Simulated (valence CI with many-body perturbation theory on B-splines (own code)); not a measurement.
Db24+: calculated level list

Calculated by configuration interaction combined with many-body perturbation theory (CI+MBPT): three valence electrons over a frozen Dirac-Fock core [Xe] 4f14 5d10, a basis of 8 s, 8 p, 9 d, 9 f, 6 g, 3 h, 2 i functions for each j, with the one-electron correlation potential Σ1, the two-electron term Σ2, the three-electron term Σ3, Breit, model QED; selected CI, second order for the rest (own B-spline code, finite nucleus).

No measured spectrum was set against this ion. As an estimate, terms of the open shell hold to a few per cent of their energy, and close levels can change places; configurations with another count of f electrons can be misplaced by thousands of cm⁻¹. Core correlation moves these levels by up to 13000 cm⁻¹, and in measured spectra 5 to 20 % of such shifts remained as error; rates that hang on mixing are uncertain with them. The start configuration was taken from a lighter ion of the sequence.

Levels 46 to 64 of 64, with energies above the lowest level, (5f5/2 6s^2) J=5/2. "Leading %" is the weight of the configuration and term that name the level; weights of strongly mixed levels are sums over their largest components and can fall short. In the jj column 3d3/2^4 stands for four electrons in 3d with j = 3/2. Lifetimes count E1, E2, E3, M1 and M2 decay at the calculated energies, and are blank where another channel may lead or the interval is too uncertain; long ones can be off by a factor of two.

```csv
No.,Configuration,Term,J,E (cm⁻¹),Leading %,Lifetime,Leading jj,Second component
46,5f3,2H°,11/2,184010,71,9.91 μs,5f5/2 5f7/2^2 (86 %),12 % 5f3 2I°
47,5f3,4S°,3/2,185620,33,2.25 μs,5f5/2 5f7/2^2 (93 %),33 % 5f3 2D°
48,5f2.6s,2S,1/2,190410,79,76.4 μs,5f7/2^2 6s (93 %),11 % 5f2.6s 4P
49,5f3,2D°,5/2,192590,72,2.92 μs,5f5/2 5f7/2^2 (96 %),18 % 5f3 4F°
50,5f3,2H°,9/2,195350,51,2.05 μs,5f5/2 5f7/2^2 (83 %),26 % 5f3 4G°
51,5f3,4D°,7/2,195730,77,2.46 μs,5f5/2 5f7/2^2 (50 %),13 % 5f3 2F°
52,5f3,2P°,1/2,198080,58,969 ns,5f5/2 5f7/2^2 (98 %),41 % 5f3 4D°
53,5f3,4G°,11/2,198260,44,1.87 μs,5f5/2 5f7/2^2 (93 %),33 % 5f3 2I°
54,5f3,2I°,13/2,202170,88,1.86 μs,5f5/2 5f7/2^2 (98 %),11 % 5f3 2K°
55,5f3,2D°,3/2,204730,47,493 ns,5f5/2 5f7/2^2 (94 %),36 % 5f3 4D°
56,5f3,2L°,17/2,205620,100,1.52 ms,5f5/2 5f7/2^2 (100 %),
57,5f3,2F°,5/2,210370,50,955 ns,5f5/2 5f7/2^2 (96 %),31 % 5f3 4D°
58,5f3,2K°,15/2,219600,56,15.0 μs,5f7/2^3 (83 %),23 % 5f3 4I°
59,5f3,2G°,9/2,219740,69,1.10 μs,5f7/2^3 (55 %),14 % 5f3 4F°
60,5f3,2G°,7/2,224180,48,551 ns,5f5/2 5f7/2^2 (50 %),41 % 5f3 2F°
61,5f3,2F°,7/2,229800,59,222 ns,5f5/2 5f7/2^2 (84 %),30 % 5f3 2G°
62,5f3,2G°,9/2,232920,65,879 ns,5f5/2 5f7/2^2 (53 %),26 % 5f3 2H°
63,5f3,2D°,3/2,235750,47,1.39 μs,5f7/2^3 (96 %),36 % 5f3 2P°
64,5f3,2H°,11/2,236210,55,968 ns,5f7/2^3 (90 %),27 % 5f3 4G°
```

Where two levels of one J and parity lie close, their mixing, g and order are uncertain.

Run time: the run behind this needed 2.9 min on one thread of Arm Neoverse V1. The host was shared with other jobs.
